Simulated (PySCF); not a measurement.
Radial density of Pu⁸⁰⁺ (plutonium, charge +80)

UHF, [Ne] 3s2 3p2, high-spin 3P determinant. Computed with PySCF 2.14 in an even-tempered Gaussian basis (16 s from 29 bohr⁻², ratio 2.5; 10 p from 37 bohr⁻², ratio 2.5; 4 d from 140 bohr⁻², ratio 2.7; 4 f from 210 bohr⁻², ratio 2.7), with no relativity, point nucleus.

```tsv
r (bohr)	4πr²ρ (e/bohr)	4πr²(ρα − ρβ)
0.000247	0.4375	0.0000
0.000415	1.199	0.0000
0.000698	3.217	0.0001
0.00117	8.323	0.0004
0.00197	20.26	0.0024
0.00332	44.52	0.0155
0.00558	82.49	0.0969
0.00939	116.1	0.5322
0.0158	113.3	2.2508
0.0266	108.6	5.8117
0.0447	146.1	4.8068
0.0752	81.49	0.6315
0.126	39.39	16.8930
0.213	12.99	5.7585
0.358	0.1830	0.0631
```

A non-relativistic calculation at this Z misses sizeable relativistic shifts. Spin-orbit coupling is strong in this species (close to jj coupling), so the high-spin LS determinant is a model state, not a physical level.
